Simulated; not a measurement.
Input (CAM-B3LYP/def2-TZVPD):

Input:
```yaml
crystal:
  periodic: [false, false, false]
  atoms:
    - {symbol: Te, position_ang: [-0.00086602, 0.04357642, -0.00046690]}
    - {symbol: H, position_ang: [-1.16344719, -1.15662377, 0.00586249]}
    - {symbol: H, position_ang: [1.20848046, -1.10935031, 0.01841644]}
basis:
  gaussian:
    orbitals: def2-TZVPD
hamiltonian:
  xc: {name: CAM-B3LYP}
total_charge: 1
magnetization: {spin_polarized: true, initial_magnetization: 1}
output: {forces: true}
```

Output:

```
WARN dft: RAYON_NUM_THREADS=1 ignored (pool sized by the plan → 1); use --threads N
Functional definition: CAM-B3LYP
integrals: 0.02 GiB planned
579 factors; their error is unknown
integrals: 0.05 GiB planned
206 factors; integrals over basis functions are off by at most 5.3e-5 eV
mean field: 0.25 GiB planned
mean field evaluation 1: about -7316.0832 eV, gradient 7.3e0 eV
mean field evaluation 2: about -7316.2582 eV, gradient 4.9e0 eV
mean field evaluation 4: about -7316.3124 eV, gradient 1.5e-1 eV
mean field evaluation 8: about -7316.4380 eV, gradient 2.9e-2 eV
mean field evaluation 16: about -7316.4380 eV, gradient 3.9e-5 eV
mean field -7316.43801814 eV, -268.8741379067 hartree, gradient 3.9e-5 eV, S^2 0.753565; 0 other end points of the search recorded, 0 dependent functions left out
the calculation of the forces begins
reference -7316.43810259 eV, -268.8741410105 hartree; 13, 12 occupied and 64, 65 virtual orbitals, 579 factors
Total energy: -7316.43810259 eV, -268.8741410105 hartree
Atom 0 at    -0.000866     0.043576    -0.000467 Å, force     0.004932    -0.248189     0.002659 eV/Å
Atom 1 at    -1.163447    -1.156624     0.005862 Å, force     0.099443     0.126126    -0.000790 eV/Å
Atom 2 at     1.208480    -1.109350     0.018416 Å, force    -0.104376     0.122064    -0.001869 eV/Å
Dipole moment:     0.003540    -0.178132     0.001909 e Å
```
